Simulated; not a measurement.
Results of a calculation; reference values are marked as such.
Coulomb parameter of the 6d shell of neutral meitnerium in the model configuration [Rn] 5f14 6d8 7s1, as a second difference U = [E(n + 0.5) + E(n - 0.5) - 2 E(n)] / (0.5)^2 with all orbitals relaxed. "Bare": the charge of the atom changes with n. "Screened": the 7s shell takes up the change at fixed total charge, which measures U(6d,6d) + U(7s,7s) - 2 U(6d,7s). Level of theory: Dirac Kohn-Sham, PBEsol, spin-unpolarised, spherical densities, finite nucleus; open shells are shared between the two j in proportion to 2j + 1; Fermi nuclear charge, rms radius 6.02 fm (estimated from 0.836 A^(1/3) + 0.57 fm) (a radial shooting solver on a logarithmic mesh with Libxc functionals).

[
 {"case": "start", "configuration": "[Rn] 5f14 6d8 7s1", "E - E(n) (eV)": "0.000"},
 {"case": "bare +0.5", "configuration": "[Rn] 5f14 6d8.5 7s1", "E - E(n) (eV)": "-1.633"},
 {"case": "bare -0.5", "configuration": "[Rn] 5f14 6d7.5 7s1", "E - E(n) (eV)": "3.669"},
 {"case": "screened +0.5", "configuration": "[Rn] 5f14 6d8.5 7s0.5", "E - E(n) (eV)": "1.285"},
 {"case": "screened -0.5", "configuration": "[Rn] 5f14 6d7.5 7s1.5", "E - E(n) (eV)": "-1.201"}
]

U(bare) = 8.145 eV, U(screened by 7s) = 0.338 eV. The step up makes a negative ion, whose loosely bound charge lowers the bare value.

Timing: 5 timed runs behind this took 0.23 to 0.44 s of wall time each (median 0.23 s), on one thread (processor not recorded).
